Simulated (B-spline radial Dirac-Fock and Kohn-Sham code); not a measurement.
# How core holes in Se³⁺ decay

System: selenium as Se³⁺, [Ar] 3d10 4s2 4p1, inside a Watson sphere of charge -3 and radius 2.7 Å (a model of the Madelung potential; inside it an electron's potential energy is raised by 16.0 eV).

Input of the calculation (task.json; shells as n, l, electrons):

```json
{"items": [{
  "Z": 34,
  "q": 3,
  "cfg": [[1, 0, 2], [2, 0, 2], [2, 1, 6], [3, 0, 2], [3, 1, 6], [3, 2, 10], [4, 0, 2], [4, 1, 1]],
  "A": 80,
  "rrms": 4.14,
  "watson": [-3, 2.7],
  "do": ["binding", "quiet", "decay"],
  "holes": ["K", "L1", "L2", "L3", "M1", "M2", "M3", "M4", "M5", "N1"]
}]}
```

Run with: `python xray_run.py task.json out`

Method: independent-particle radiative and Coulomb Auger rates from relativistic LDA hole-state orbitals, with Dirac-Fock energies. Computed with a radial B-spline solver.

Partial widths are in eV. Coster-Kronig decay leaves a hole in the same principal shell; its rates are the weakest part of the model, often 1.5 to 2.5 times too large and more for N holes. Holes without an open Auger channel, or with an unreliable SCF state, are not listed.

| hole | radiative | Auger | Coster-Kronig | total | fluorescence yield | lifetime (fs) |
| --- | --- | --- | --- | --- | --- | --- |
| K | 1.33 | 0.896 | 0 | 2.23 | 0.598 | 0.295 |
| L1 | 0.0121 | 0.675 | 5.34 | 6.03 | 0.00201 | 0.109 |
| L2 | 0.0182 | 0.954 | 0 | 0.972 | 0.0188 | 0.677 |
| L3 | 0.0179 | 1.00 | 0 | 1.02 | 0.0175 | 0.645 |
| M1 | 8.78e-05 | 0.0272 | 3.09 | 3.12 | 2.81e-05 | 0.211 |
| M2 | 0.000263 | 0.00653 | 3.58 | 3.59 | 7.31e-05 | 0.183 |
| M3 | 0.000240 | 0.00631 | 0.793 | 0.799 | 0.000300 | 0.823 |
| M4 | 8.26e-07 | 0.0129 | 0 | 0.0129 | 6.41e-05 | 51.0 |
| M5 | 7.92e-07 | 0.0135 | 0 | 0.0135 | 5.89e-05 | 48.9 |
